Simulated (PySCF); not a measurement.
C$_{2}$HF$_{3}$N, charge +1, singlet, geometry from GFN2-xTB.

The PySCF input:
```python
from pyscf import gto, scf, dft, solvent

mol = gto.M(
    atom='''
C    -0.003579   -0.003884   -0.437017
C     0.008959    0.009723    1.094095
F     0.003499    1.239912   -0.856209
F     1.068177   -0.640323   -0.848217
F    -1.092436   -0.622119   -0.830686
N     0.018274    0.019832    2.231530
H     0.026637    0.028908    3.252825
''',
    basis='6-31g',
    charge=1,
    spin=0,
    verbose=4,
)

mf = dft.RKS(mol)
mf.xc = 'pbe'
mf = mf.PCM()
mf.with_solvent.method = 'IEF-PCM'
mf.with_solvent.eps = 19.264
mf.with_solvent.lebedev_order = 11
mf.kernel()
```

Question: What does this run give for the HOMO-LUMO gap, nuclear repulsion energy, HOMO energy, total energy?

Answer: 
The HOMO-LUMO gap is 6.96 eV, the nuclear repulsion energy comes out as 241.7269 Eh and the HOMO energy is -11.23 eV. The total energy comes out as -430.278614 Ha.
